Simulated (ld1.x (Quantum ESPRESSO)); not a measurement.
# Plane-wave convergence, TM potential for Sm (Z = 62)

Sm, norm-conserving Troullier–Martins (Kleinman–Bylander form), made with ld1.x (Quantum ESPRESSO) 7.5 (LDA (PZ), scalar-relativistic). Core [Kr] 4d10 4f5, reference 5s2 5p6 5d1 6s2 6p0. Waves: 5p (bound): rc 1.75 bohr; 5d (bound): rc 2.80 bohr; 5s (bound): rc 1.35 bohr. Local part: the s channel. Core correction: none.

Occupied shells without a wave of their own: 6s. They enter only through the test configuration that unscreens the potential.

The pseudo-atom Hamiltonian at the reference potential is diagonalised in spherical Bessel functions j_l(qr) that vanish at 20 bohr, with q² up to the cutoff. All-electron valence levels (Ry): 5p -1.9171, 6p -0.1028, 5d -0.2125, 5s -3.4427, 6s -0.3045.

Problem. How do the lowest levels (Ry) of each channel move with the cutoff, and are there ghosts?

Solution.

```json
{"cutoff (Ry)": "8", "p #1": "-1.8141", "p #2": "-0.0942", "d #1": "-0.1705", "s #1": "-2.7927", "s #2": "-0.2305", "s #3": "0.0149", "f #1": "0.0970", "Σ f·Δε (mRy)": "2114.7"}
{"cutoff (Ry)": "15", "p #1": "-1.8475", "p #2": "-0.0977", "d #1": "-0.2104", "s #1": "-3.2215", "s #2": "-0.2762", "s #3": "0.0070", "f #1": "0.0970", "Σ f·Δε (mRy)": "925.5"}
{"cutoff (Ry)": "25", "p #1": "-1.9035", "p #2": "-0.1019", "d #1": "-0.2125", "s #1": "-3.4025", "s #2": "-0.3028", "s #3": "0.0026", "f #1": "0.0970", "Σ f·Δε (mRy)": "172.4"}
{"cutoff (Ry)": "40", "p #1": "-1.9149", "p #2": "-0.1033", "d #1": "-0.2125", "s #1": "-3.4154", "s #2": "-0.3046", "s #3": "0.0023", "f #1": "0.0970", "Σ f·Δε (mRy)": "74.0"}
{"cutoff (Ry)": "50", "p #1": "-1.9156", "p #2": "-0.1033", "d #1": "-0.2125", "s #1": "-3.4319", "s #2": "-0.3063", "s #3": "0.0020", "f #1": "0.0970", "Σ f·Δε (mRy)": "33.6"}
{"cutoff (Ry)": "70", "p #1": "-1.9170", "p #2": "-0.1034", "d #1": "-0.2125", "s #1": "-3.4413", "s #2": "-0.3076", "s #3": "0.0018", "f #1": "0.0970", "Σ f·Δε (mRy)": "3.7"}
{"cutoff (Ry)": "100", "p #1": "-1.9171", "p #2": "-0.1034", "d #1": "-0.2125", "s #1": "-3.4420", "s #2": "-0.3077", "s #3": "0.0018", "f #1": "0.0970", "Σ f·Δε (mRy)": "1.8"}
{"cutoff (Ry)": "140", "p #1": "-1.9171", "p #2": "-0.1034", "d #1": "-0.2125", "s #1": "-3.4427", "s #2": "-0.3078", "s #3": "0.0018", "f #1": "0.0970", "Σ f·Δε (mRy)": "0.1"}
{"cutoff (Ry)": "400", "p #1": "-1.9171", "p #2": "-0.1034", "d #1": "-0.2125", "s #1": "-3.4427", "s #2": "-0.3078", "s #3": "0.0018", "f #1": "0.0970", "Σ f·Δε (mRy)": "0.0"}
```

Result: no extra level below or beside the all-electron valence levels (p, d, s, f tested); 10 mRy is reached at 70 Ry and 1 mRy at 110 Ry.

The calculation behind this took 2.4 s of wall time on one thread (processor not recorded).
